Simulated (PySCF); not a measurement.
## Two-component Hartree-Fock for Mt(64+) (meitnerium, charge +64)

Start: [Kr] 4d9; 4d3/2 filled at m_j = -1/2, +1/2, +3/2; 4d5/2 filled at m_j = -5/2, -3/2, -1/2, +1/2, +3/2, +5/2. Calculated with PySCF 2.14 in an uncontracted even-tempered set (15 s from 12 bohr⁻², ratio 2.8; 14 p from 16 bohr⁻², ratio 2.8; 9 d from 16 bohr⁻², ratio 2.8; 3 f from 65 bohr⁻², ratio 3): generalised Hartree-Fock with the X2C-1e Hamiltonian and a Gaussian nucleus; one run each with spin-orbit coupling (SO) screened by Boettger's factors, then bare. This is a chosen level, not necessarily the ground level.

| spinor shell | electrons | ε, screened SO (eV) | ε, bare SO (eV) | weight of nominal j (bare SO) | rms radius, bare SO (bohr) |
| --- | --- | --- | --- | --- | --- |
| 1s1/2 | 2 | -182141.0 | -182128.4 | 1.000 | 0.0114 |
| 2s1/2 | 2 | -39703.9 | -39699.9 | 1.000 | 0.0468 |
| 2p1/2 | 2 | -38645.2 | -38854.7 | 1.000 | 0.0381 |
| 2p3/2 | 4 | -29383.2 | -29346.4 | 1.000 | 0.0504 |
| 3s1/2 | 2 | -13300.1 | -13298.9 | 1.000 | 0.120 |
| 3p1/2 | 2 | -12813.3 | -12862.8 | 1.000 | 0.112 |
| 3p3/2 | 4 | -10518.3 | -10508.8 | 1.000 | 0.136 |
| 3d3/2 | 4 | -9808.3 | -9835.0 | 1.000 | 0.116 |
| 3d5/2 | 6 | -9400.1 | -9384.3 | 1.000 | 0.121 |
| 4s1/2 | 2 | -6000.2 | -5999.9 | 1.000 | 0.248 |
| 4p1/2 | 2 | -5772.6 | -5788.8 | 1.000 | 0.244 |
| 4p3/2 | 4 | -5015.0 | -5011.8 | 1.000 | 0.284 |
| 4d3/2 | 3 | -4694.5 | -4703.5 | 1.000 | 0.266 |
| 4d5/2 | 6 | -4556.8 | -4551.5 | 1.000 | 0.277 |

```
   quantity   screened SO       bare SO
E (hartree)  -40560.01862  -40574.49633
        M_J           3/2           3/2
       ⟨J²⟩         3.750         3.750
       ⟨L²⟩         6.545         6.573
       ⟨S²⟩         1.294         1.323
```

Each row is a mean over spinors that exchange with the open shell spreads, by up to 21.494 eV (4p1/2).

Breit and QED terms are absent; they matter most for the inner s and p1/2 levels.

Densities and radii are taken from the X2C orbitals without a picture-change correction, which distorts them close to the nucleus.
